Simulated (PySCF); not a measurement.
Geometries of 5 isomers of C3H10Si2, from PySCF 2.14.0, PBE0-D3(BJ)/def2-SVP geometry optimisation, gas phase. One conformer each, no zero-point energy, no frequencies.

**Question.** Which is lowest in electronic energy at this level?
A.
```xyz
15
angstrom
C      2.034   -0.692   -0.232
Si     0.690    0.337    0.578
C     -0.758   -0.699    1.264
Si    -1.873    0.124   -0.042
C     -0.451    1.224   -0.668
H      2.578   -1.290    0.517
H      2.762   -0.051   -0.753
H      1.598   -1.384   -0.969
H      1.286    1.263    1.595
H     -0.641   -1.790    1.172
H     -1.038   -0.472    2.304
H     -3.029    0.883    0.531
H     -2.392   -0.830   -1.073
H     -0.181    1.093   -1.727
H     -0.594    2.299   -0.482
```
B.
```xyz
15
angstrom
C     -0.477    1.422    0.252
C     -0.459   -0.033   -0.116
Si    -2.083   -0.792   -0.700
C      0.649   -0.802   -0.049
Si     2.354   -0.233    0.503
H     -1.184    1.610    1.077
H     -0.818    2.040   -0.596
H      0.511    1.798    0.564
H     -2.575   -0.088   -1.926
H     -3.137   -0.637    0.353
H     -1.886   -2.241   -1.000
H      0.558   -1.858   -0.336
H      2.858    0.902   -0.332
H      3.307   -1.375    0.372
H      2.349    0.222    1.929
```
C.
```xyz
15
angstrom
C     -2.591    0.872   -0.505
Si    -1.595   -0.392    0.468
C      0.227    0.061    0.491
C      1.192   -0.669   -0.097
Si     3.009   -0.213   -0.091
H     -2.480    1.876   -0.068
H     -3.662    0.616   -0.501
H     -2.249    0.913   -1.550
H     -1.722   -1.751   -0.147
H     -2.111   -0.451    1.873
H      0.519    0.989    1.006
H      0.901   -1.597   -0.611
H      3.178    1.115    0.573
H      3.543   -0.141   -1.487
H      3.813   -1.237    0.646
```
D.
```xyz
15
angstrom
C      0.334   -1.148   -0.346
C     -1.042   -0.756    0.213
Si    -1.296    1.122   -0.012
Si     1.009    1.562    0.004
C      1.459   -0.279    0.236
H      0.324   -1.044   -1.446
H      0.536   -2.214   -0.149
H     -1.082   -0.976    1.295
H     -1.850   -1.340   -0.255
H     -1.950    1.435   -1.323
H     -2.110    1.738    1.081
H      1.524    2.429    1.108
H      1.525    2.098   -1.295
H      1.553   -0.467    1.320
H      2.435   -0.527   -0.211
```
E.
```xyz
15
angstrom
C      2.005   -0.524   -0.313
C      0.735    0.025    0.319
Si    -0.832   -1.036    0.576
C     -1.932    0.478    0.237
Si    -0.405    1.272   -0.573
H      2.758    0.264   -0.475
H      1.797   -0.981   -1.294
H      2.476   -1.299    0.313
H      0.953    0.476    1.308
H     -0.970   -2.068   -0.500
H     -0.990   -1.709    1.905
H     -2.842    0.348   -0.364
H     -2.201    0.994    1.174
H     -0.167    2.726   -0.303
H     -0.393    1.051   -2.054
```

**Answer.** A. That is `C[SiH]1C[SiH2]C1`, 6.6 kcal/mol below the next.

| SMILES | atoms numbered as above | E (Eh) | relative (kcal/mol) | relative (kJ/mol) | dipole (D) |
| --- | --- | --- | --- | --- | --- |
| C[SiH]1C[SiH2]C1 | [CH3:1][SiH:2]1[CH2:3][SiH2:4][CH2:5]1 | -698.68803 | 0.0 | 0.0 | 0.78 |
| C1C[SiH2][SiH2]C1 | [CH2:1]1[CH2:2][SiH2:3][SiH2:4][CH2:5]1 | -698.67743 | 6.6 | 27.8 | 1.11 |
| CC1[SiH2]C[SiH2]1 | [CH3:1][CH:2]1[SiH2:3][CH2:4][SiH2:5]1 | -698.67008 | 11.3 | 47.1 | 0.51 |
| C[SiH2]/C=C/[SiH3] | [CH3:1][SiH2:2]/[CH:3]=[CH:4]/[SiH3:5] | -698.64235 | 28.7 | 119.9 | 0.86 |
| C/C([SiH3])=C\[SiH3] | [CH3:1]/[C:2]([SiH3:3])=[CH:4]\[SiH3:5] | -698.63176 | 35.3 | 147.7 | 0.60 |

As drawn, the lowest has a four-membered ring, which the highest lacks; the highest has a C=C bond outside aromatic rings, which the lowest lacks.

Run times: 5 timed runs behind this (PBE0-D3(BJ)/def2-SVP geometry optimisation; inputs of 15 atoms) needed 27 to 76 s of wall time each (median 37 s), on one thread of various Arm Neoverse and Intel Xeon processors. The hosts were shared, so the times are rough.
